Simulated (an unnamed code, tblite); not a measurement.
Two members of one family (Series NiX2(NCMe)2), computed with the unnamed code in the gas phase; def2 core potentials for I, no spin–orbit coupling. The two geometries come from different levels. HOMO and LUMO are taken over both spins. Binding counts from free atoms in the multiplicity of their measured ground term, without zero-point energy. Singlets are spin-restricted. The spins of the ions were chosen, not always searched. Names give formal oxidation states. A dash marks a value that wasn't run or was left out as unsound. The structures are stationary points that may keep the symmetry of their start. Remarks come from the PBE and PBE0 runs and from stability tests at other levels; not every state was tested.

First: trans-NiCl2(NCMe)2 (singlet, charge 0, B3LYP-D4/def2-SVP geometry).

Cartesian coordinates in Å:
```
Ni 0.001 0.003 -0.002
Cl -1.551 -0.326 1.517
N -1.211 -0.413 -1.329
C -1.970 -0.672 -2.155
C -2.927 -0.999 -3.198
H -2.829 -2.059 -3.477
H -2.741 -0.379 -4.088
H -3.952 -0.818 -2.839
Cl 1.552 0.334 -1.521
N 1.213 0.418 1.326
C 1.970 0.674 2.154
C 2.926 0.996 3.200
H 2.940 2.082 3.373
H 3.934 0.670 2.902
H 2.645 0.490 4.136
```

```json
{"level": "PBE-D4/def2-SVP", "HOMO (eV)": "-4.12", "LUMO (eV)": "-2.99", "gap (eV)": "1.13", "vertical IE (eV)": "–", "binding per atom (eV)": "4.42"}
{"level": "PBE-D4/def2-TZVP", "HOMO (eV)": "-4.66", "LUMO (eV)": "-3.43", "gap (eV)": "1.23", "vertical IE (eV)": "7.55", "binding per atom (eV)": "4.34"}
{"level": "r2SCAN-D4/def2-TZVP", "HOMO (eV)": "-4.95", "LUMO (eV)": "-3.30", "gap (eV)": "1.65", "vertical IE (eV)": "7.62", "binding per atom (eV)": "4.19"}
{"level": "PBE0-D4/def2-SVP", "HOMO (eV)": "-6.04", "LUMO (eV)": "-1.40", "gap (eV)": "4.63", "vertical IE (eV)": "–", "binding per atom (eV)": "4.23"}
```

Metal–donor distances: 2 × Cl 2.20 Å, 2 × N 1.84 Å. The relaxed triplet lies at 0.13 eV (B3LYP-D4/def2-TZVP) to 1.20 eV (LDA (SPW92)/def2-TZVP) from the singlet. Remarks: restricted SCF unstable.

Second: NiI2(NCMe)2 (triplet, charge 0, r2SCAN-D4/def2-SVP geometry; oxidised ion quartet).

Cartesian coordinates in Å:
```
Ni 1.507 -0.724 -0.012
I 1.759 -2.406 1.858
I 2.972 0.139 -1.882
N 0.936 0.884 0.903
C 0.770 1.856 1.513
C 0.587 3.067 2.282
H 1.539 3.617 2.336
H 0.259 2.819 3.302
H -0.168 3.710 1.805
N -0.111 -1.287 -0.916
C -0.983 -1.758 -1.516
C -2.058 -2.360 -2.271
H -1.958 -3.456 -2.249
H -2.021 -2.019 -3.317
H -3.029 -2.083 -1.835
```

Q: Estimate how these quantities change from the first to the second (second minus first).

A: 
| level | Δ HOMO (eV) | Δ LUMO (eV) | Δ gap (eV) | Δ vertical IE (eV) | Δ binding per atom (eV) |
| --- | --- | --- | --- | --- | --- |
| PBE-D4/def2-SVP | -0.39 | -0.92 | -0.53 | – | -0.12 |
| PBE-D4/def2-TZVP | -0.09 | -0.77 | -0.68 | -0.49 | – |
| r2SCAN-D4/def2-TZVP | -0.10 | -0.42 | -0.32 | -0.32 | -0.11 |
| PBE0-D4/def2-SVP | 0.31 | -0.96 | -1.27 | – | -0.08 |

Metal–donor distances: 2 × I 2.53 Å, 2 × N 1.94 Å. The relaxed singlet lies at -0.50 eV (PBE-D4/def2-TZVP) to 1.10 eV (BHLYP-D4/def2-TZVP) from the triplet, so the order hangs on the level. Remarks: singlet lower at PBE, restricted singlet, untested (singlet).

Timing: 59 timed runs behind this (inputs of 15 atoms), on 1 to 4 threads of AMD EPYC 7R13 or Intel Xeon 6975P-C, plus one NVIDIA H100 GPU for 27 of the runs. Among them: PBE-D4/def2-SVP single point in the unnamed code (2 runs), 1.5 to 12 s each on 2 to 4 threads; PBE0-D4/def2-TZVP single point in the unnamed code (5 runs), 6 to 25 s each on 2 to 4 threads, plus one NVIDIA H100 GPU for 4 of the runs; r2SCAN-D4/def2-TZVP single point in the unnamed code (7 runs), 5.5 to 34 s each on 2 to 4 threads, plus one NVIDIA H100 GPU for 4 of the runs; PBE0-D4/def2-SVP single point in the unnamed code (2 runs), 2.4 to 30 s each on 2 to 4 threads; BHLYP-D4/def2-TZVP single point in the unnamed code (4 runs), 3.7 to 34 s each on one NVIDIA H100 GPU, with 2 threads; r2SCAN-D4/def2-SVP relaxation in the unnamed code, 59 s on one NVIDIA H100 GPU, with 2 threads. Each time covers all that its run computed. The hosts and some GPUs were shared, so the times are rough. The unnamed code was a development build.
